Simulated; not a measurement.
Values are calculated unless marked as measured or tabulated.
Species: Cs+. Configuration: [Kr] 4d10 5s1 5p6 4f1 (not the ground configuration).

Level of theory: Dirac Kohn-Sham, LDA (Slater exchange, VWN5 correlation), spin-unpolarised, spherical densities, finite nucleus; open shells are shared between the two j in proportion to 2j + 1; Fermi nuclear charge, rms radius 4.8041 fm (a radial shooting solver on a logarithmic mesh with Libxc functionals).

Energy parts (hartree):
part                       energy
total                  -7782.5312
kinetic                 8284.8550
electron-nucleus      -18909.6338
Hartree                 3028.4130
exchange-correlation    -186.1655

Orbitals (lengths in bohr, moments of r in powers of bohr; r(max) is where P^2 peaks):
| orbital | occ. | eigenvalue (hartree) | r(max) |
|---|---|---|---|
| 1s1/2 | 2 | -1313.467 | 0.01680 |
| 2s1/2 | 2 | -206.3367 | 0.09512 |
| 2p1/2 | 2 | -194.2445 | 0.07271 |
| 2p3/2 | 4 | -181.3156 | 0.07769 |
| 3s1/2 | 2 | -43.18961 | 0.2730 |
| 3p1/2 | 2 | -38.12608 | 0.2594 |
| 3p3/2 | 4 | -35.64931 | 0.2704 |
| 3d3/2 | 4 | -26.71413 | 0.2184 |
| 3d5/2 | 6 | -26.18762 | 0.2215 |
| 4s1/2 | 2 | -8.45444 | 0.6428 |
| 4p1/2 | 2 | -6.63628 | 0.6564 |
| 4p3/2 | 4 | -6.12678 | 0.6809 |
| 4d3/2 | 4 | -3.16476 | 0.7162 |
| 4d5/2 | 6 | -3.08027 | 0.7246 |
| 4f5/2 | 0.428571 | -0.08669 | 1.002 |
| 4f7/2 | 0.571429 | -0.08536 | 1.019 |
| 5s1/2 | 1 | -1.34854 | 1.529 |
| 5p1/2 | 2 | -0.88902 | 1.699 |
| 5p3/2 | 4 | -0.82215 | 1.771 |
| 5d3/2 | 0 | -0.26706 | 2.549 |
| 5d5/2 | 0 | -0.26216 | 2.586 |
| 6s1/2 | 0 | -0.28366 | 3.927 |

The highest occupied level is 4f7/2 at -2.323 eV. The configuration is held as typed, so some empty levels lie below it. Summed over all electrons, <r^2> = 85.06 bohr^2, which gives a Langevin (diamagnetic) susceptibility term of -67.4 x 10^-6 cm^3/mol. The electron density at the nucleus is 2.949e+05 e/bohr^3. The density falls to 0.001 e/bohr^3 at r = 4.14 bohr.

Cost: the run behind this took 0.19 s of wall time on one thread (processor not recorded).
